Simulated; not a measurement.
# Ligand exchange: Al(CH3)(NH2)2 + C2H7N → AlH(NH2)2 + C3H9N

Gas-phase species: Al(CH3)(NH2)2, singlet; C2H7N (ethanamine) `CCN`, singlet; AlH(NH2)2, singlet; C3H9N (isopropylamine) `CC(C)N`, singlet. The partners trade CH3 for H: Al–CH3 and C–H bonds give way to Al–H and C–CH3.

Shapes, held fixed at every level: PBE0-D4/def2-TZVP. Flexible molecules stand in one conformer, not always the lowest. Programs: an electronic-structure code. Electronic energies: no zero-point or thermal term.

```
               level                   kind  ΔE (kJ/mol)  less CCSD(T)/CBS estimate
         HF/def2-SVP           Hartree–Fock        +22.2                       -7.0
    SPW92/def2-TZVPP                    LDA        +24.9                       -4.3
 B3LYP-D4/def2-TZVPP          global hybrid        +32.5                       +3.3
  PBE0-D4/def2-TZVPP          global hybrid        +32.0                       +2.8
   B2PLYP/def2-TZVPP          double hybrid        +32.2                       +3.0
        MP2/def2-SVP    perturbation theory        +16.6                      -12.6
  CCSD(T)/def2-TZVPP  coupled cluster or CI        +27.7                       -1.5
CCSD(T)/CBS estimate  coupled cluster or CI        +29.2                        0.0
```

The highest level, CCSD(T)/CBS estimate, gives ΔE = +29.2 kJ/mol; the levels span +16.6 to +32.5. The column of differences is taken from that level and isn't an error. No measured value is set beside it here. The CBS estimate extrapolates MP2 from def2-TZVPP and def2-QZVPP and adds CCSD(T) − MP2 in the triple-zeta set, cores frozen.

Timing: 31 timed runs behind this (inputs of 8 to 13 atoms) took 0.6 s to 8.8 min of wall time each (median 3 s), on 2 to 4 threads of Arm Neoverse V2 or Intel Xeon Platinum 8259CL (where recorded). Among them: PBE0-D4/def2-TZVPP single point (4 runs, 8 to 13 atoms), 1.1 to 2.2 s each on 2 to 4 threads; CCSD(T)/def2-QZVPP single point (8 atoms), 8.8 min on 4 threads. The times give a sense of scale, and aren't a controlled comparison. Some hosts were shared, so the times are rough. The program was a development build.
